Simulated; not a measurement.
Species: the radon ion Rn9+. Configuration: [Xe] 4f14 5d9.

All-electron calculation, scalar-relativistic Kohn-Sham, LDA (Slater exchange, VWN5 correlation), spin-polarised, spherical densities, finite nucleus; open shells are filled with parallel spins first (spin-orbit coupling, left out, can overturn this in heavy ions); Fermi nuclear charge, rms radius 5.6915 fm. Program: a radial shooting solver on a logarithmic mesh with Libxc functionals.

Energy parts (hartree):
part                       energy
total                 -23514.3134
kinetic                26938.2680
electron-nucleus      -58622.7102
Hartree                 8573.0509
exchange-correlation    -402.9222

Orbitals (lengths in bohr, moments of r in powers of bohr):
orbital,occ.,eigenvalue (hartree),<r>
1s up,1,-3623.766,0.01505
1s down,1,-3623.765,0.01505
2s up,1,-663.9064,0.06330
2s down,1,-663.9008,0.06330
2p up,3,-564.1901,0.05801
2p down,3,-564.1852,0.05801
3s up,1,-166.3932,0.1633
3s down,1,-166.3901,0.1633
3p up,3,-138.1830,0.1660
3p down,3,-138.1797,0.1660
3d up,5,-111.0406,0.1506
3d down,5,-111.0361,0.1506
4s up,1,-43.22109,0.3568
4s down,1,-43.21528,0.3568
4p up,3,-33.97370,0.3818
4p down,3,-33.96787,0.3817
4d up,5,-23.79071,0.3986
4d down,5,-23.78394,0.3986
4f up,7,-12.68360,0.4062
4f down,7,-12.67591,0.4060
5s up,1,-12.02910,0.7630
5s down,1,-12.00186,0.7626
5p up,3,-9.27677,0.8574
5p down,3,-9.24626,0.8571
5d up,5,-6.17510,1.019
5d down,4,-6.14367,1.020

The highest occupied level is 5d down at -167.18 eV. The spin density at the nucleus is -9.094 e/bohr^3 (1s -0.416, 2s -1.655, 3s -0.125, 4s 0.980, 5s -7.879). Spin moment in Bohr magnetons: 1.

Run time: the run behind this needed 0.27 s (wall time) on one thread (processor not recorded).
